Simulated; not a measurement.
Input file for the program: U-PBE/cc-pV(T+d)Z on AlH6N (SMILES N.[AlH3]), a point of a bond scan (R = 1.277 Å). Files ending in .json are basis or fitting sets from the Basis Set Exchange.

Input:
```yaml
crystal:
  periodic: [false, false, false]
  atoms:
    - {symbol: Al, position_ang: [-0.64629367, -0.10850671, 0.47668646]}
    - {symbol: H, position_ang: [-0.07559557, -0.67399325, 1.46961085]}
    - {symbol: H, position_ang: [-1.09282390, 1.41419768, 0.65274904]}
    - {symbol: H, position_ang: [-1.52516027, -1.02710612, -0.48912127]}
    - {symbol: N, position_ang: [1.00801484, 0.16923634, -0.74348094]}
    - {symbol: H, position_ang: [0.74688664, 0.62277528, -1.61427258]}
    - {symbol: H, position_ang: [1.44479821, -0.71874870, -0.97340799]}
    - {symbol: H, position_ang: [1.70493426, 0.75017962, -0.28634659]}
basis:
  gaussian:
    orbitals: cc-pV_T+d_Z.json
hamiltonian:
  xc: {name: PBE}
magnetization: {spin_polarized: true, initial_magnetization: 0}
```

It printed:

```
WARN dft: RAYON_NUM_THREADS=1 ignored (pool sized by the plan → 1); use --threads N
Functional definition: PBE
integrals: 0.05 GiB planned
821 factors; their error is unknown
mean field: 0.57 GiB planned
mean field evaluation 1: about -8171.4599 eV, gradient 4.4e1 eV
mean field evaluation 2: about -8159.8155 eV, gradient 6.5e1 eV
mean field evaluation 4: about -8178.9002 eV, gradient 1.4e0 eV
mean field evaluation 8: about -8178.9019 eV, gradient 1.6e-1 eV
mean field evaluation 16: about -8178.9019 eV, gradient 5.6e-5 eV
mean field -8178.90191667 eV, -300.5691015789 hartree, gradient 5.6e-5 eV, S^2 0.000000; 0 other end points of the search recorded, 0 dependent functions left out
reference -8178.90196252 eV, -300.5691032638 hartree; 13, 13 occupied and 140, 140 virtual orbitals, 821 factors
Total energy: -8178.90196252 eV, -300.5691032638 hartree
```

The run converged.

Cost: around 1.8 core-seconds (rough).
